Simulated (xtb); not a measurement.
xtb input:

```bash
xtb mol.xyz --gfn 2 --ohess tight --chrg 0 --uhf 1
```
mol.xyz:
```
13

C     -2.13989600    -0.25822699     0.03555119
C     -0.65992141    -0.10485226    -0.01565575
C      0.23882174    -0.97975986    -0.64308363
C      1.50903186    -0.43375408    -0.43401108
C      1.40714262     0.78853593     0.37323774
C      0.07265597     1.02650631     0.60204465
H     -2.49052395    -0.28189636     1.07731082
H     -2.48962693    -1.11502309    -0.50894299
H     -2.60048755     0.68001326    -0.37601769
H      0.01827497    -1.83200466    -1.21176035
H      2.44326809    -0.92118572    -0.79306606
H      2.21140414     1.41613153     0.70659979
H     -0.33451533     1.77565231     1.20514402
```

Which total energy does the run end on?

-16.32961 Eh (GFN2-xTB).
